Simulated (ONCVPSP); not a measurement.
## What the settings do to the ONCV potential of Po

Base potential:

```json
{
  "Element": "Po",
  "Generator": "ONCVPSP 4.0.1",
  "Type": "optimised norm-conserving Vanderbilt (ONCV)",
  "Functional": "LDA (Perdew-Wang 92)",
  "Relativity": "fully relativistic",
  "Frozen core": "[Xe] 4f14",
  "Valence charge": "16",
  "Reference configuration": "5d10 6s2 6p4",
  "Partial waves": "6s: rc 1.95 bohr, ncon 4, nbas 9, qcut 2.7 1/bohr, 1 projector; 6p: rc 2.45 bohr, ncon 4, nbas 8, qcut 3.5 1/bohr, 2 projectors, debl 0.3 Ha; 5d: rc 1.70 bohr, ncon 4, nbas 8, qcut 9.1 1/bohr, 2 projectors, debl 3.5 Ha",
  "Local potential": "polynomial inside 1.30 bohr (lpopt 2, dvloc0 6 Ha)",
  "Core correction": "Teter function, fcfact 2.5, rcfact 1.3"
}
```

Open shells are filled in proportion to 2j + 1.

Cutoffs, loose and tight: the cutoffs (Ha) at which the residual kinetic energy of the hardest occupied pseudo-wave falls to 1 and 0.1 mHa per electron. They do not see the model core or the augmentation charge, which bear on the density cutoff. Test errors are all-electron minus pseudo excitation energies from the reference, over the configurations 5d10 6s2 6p3; 5d10 6s2 6p2; 5d10 6s2 6p1; 5d9 6s2 6p5. A dash means not determined; rows that change the core or the reference have their own tests.

1 further variants are left out, since the program set their typed debl aside.

A true bound ghost makes a file unfit for plane-wave use even where its test errors are small: the radial tests pick states by their node count and pass the ghost by.

| change | outcome | cutoff, loose | cutoff, tight | bound ghosts | GHOST(+) flags above zero | largest test error (meV) |
| --- | --- | --- | --- | --- | --- | --- |
| base | generated | 54 Ha | 64 Ha | none | none | -70 |
| scalar-relativistic | generated | 54 Ha | 64 Ha | none | none | -91 |
| reference 5d10 6s1.75 6p4.25 | generated | 54 Ha | 64 Ha | none | none | -59 |
| core correction Teter function, fcfact 2.5, rcfact 1.36 | generated | 54 Ha | 64 Ha | none | none | -73 |
| functional PBE | generated | 53 Ha | 64 Ha | none | none | -88 |

(1) What comes out with this change to the base: d: rc 2.4?

(2) What comes out with this change to the base: local potential polynomial inside 1.70 bohr (lpopt 5, dvloc0 -1 Ha)?

(3) What comes out with this change to the base: s: qcut 3.7; p: qcut 4.8; d: qcut 12.4?

Answers

(1) outcome: generated; cutoff, loose: 54 Ha; cutoff, tight: 64 Ha; bound ghosts: none; GHOST(+) flags above zero: none; largest test error (meV): +43.

(2) outcome: generated; cutoff, loose: 54 Ha; cutoff, tight: 64 Ha; bound ghosts: s; GHOST(+) flags above zero: p3/2, p1/2; largest test error (meV): -133.

(3) outcome: failed: ERROR pspot: first pseudo wave function has node, program will stop. Cause: the optimised pseudo-wave of the first projector has a node, so the radial equation cannot be inverted for a potential.

Time and hardware: 7 timed runs behind this (1 unconverged or failed) lasted 0.29 to 7 s of wall time each (median 6.8 s), on one thread (processor not recorded).
